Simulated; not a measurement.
```yaml
crystal:
  periodic: [false, false, false]
  atoms:
    - {symbol: Hf, position_ang: [-0.615794, 0.240652, -0.882415]}
    - {symbol: C, position_ang: [0.583374, -0.227260, 1.306334]}
    - {symbol: C, position_ang: [1.961217, -0.838207, 1.307915]}
    - {symbol: C, position_ang: [2.514563, -1.048087, 2.726034]}
    - {symbol: C, position_ang: [-0.660484, -0.932692, 1.367301]}
    - {symbol: C, position_ang: [-1.723460, 0.017284, 1.394837]}
    - {symbol: C, position_ang: [-1.144582, 1.322196, 1.359253]}
    - {symbol: C, position_ang: [0.271450, 1.170933, 1.307286]}
    - {symbol: H, position_ang: [1.934007, -1.810374, 0.771001]}
    - {symbol: H, position_ang: [2.653197, -0.189377, 0.730099]}
    - {symbol: H, position_ang: [1.857285, -1.719524, 3.315009]}
    - {symbol: H, position_ang: [2.581087, -0.086375, 3.274149]}
    - {symbol: H, position_ang: [3.527994, -1.497931, 2.700131]}
    - {symbol: H, position_ang: [-0.771196, -2.025295, 1.374848]}
    - {symbol: H, position_ang: [-2.796502, -0.212315, 1.424422]}
    - {symbol: H, position_ang: [-1.694472, 2.272211, 1.356209]}
    - {symbol: H, position_ang: [1.006691, 1.985492, 1.261940]}
    - {symbol: O, position_ang: [0.888973, 1.185452, -1.699977]}
    - {symbol: C, position_ang: [2.043686, 1.935854, -1.863213]}
    - {symbol: H, position_ang: [2.813528, 1.375319, -2.445107]}
    - {symbol: H, position_ang: [2.505581, 2.211911, -0.882943]}
    - {symbol: H, position_ang: [1.838921, 2.886259, -2.411300]}
    - {symbol: O, position_ang: [-2.235780, 1.070314, -1.598449]}
    - {symbol: C, position_ang: [-3.456314, 1.730052, -1.624046]}
    - {symbol: H, position_ang: [-4.241760, 1.110951, -2.117637]}
    - {symbol: H, position_ang: [-3.386914, 2.690060, -2.187563]}
    - {symbol: H, position_ang: [-3.822631, 1.973652, -0.596494]}
    - {symbol: O, position_ang: [-0.554530, -1.568478, -1.623664]}
    - {symbol: C, position_ang: [-0.484780, -2.949133, -1.735132]}
    - {symbol: H, position_ang: [0.438251, -3.267437, -2.274460]}
    - {symbol: H, position_ang: [-1.356931, -3.356042, -2.298640]}
    - {symbol: H, position_ang: [-0.473685, -3.450055, -0.735748]}
basis:
  gaussian: {orbitals: def2-TZVP}
magnetization: {spin_polarized: true, initial_magnetization: 2}
hamiltonian: {xc: pbe0, dispersion: d4}
scf: {omitted_lower_state_checks: [starts]}
output: {orbitals: {seedname: orbitals}}
```

```sh
$ dft run in.yaml --threads 4 --pin off --events-out ev --progress --plain --max-ram 6963MiB
```

Does this run fit into the memory that it is given?

No. It has 551 basis functions, and the program plans for 10 GiB where 7 GiB are given.

The PBE0-D4/def2-TZVP single point behind this (32 atoms in its input) lasted 16 s of wall time on 4 threads of Intel Xeon at 2.8 GHz. The host was shared, and the program was a development build.
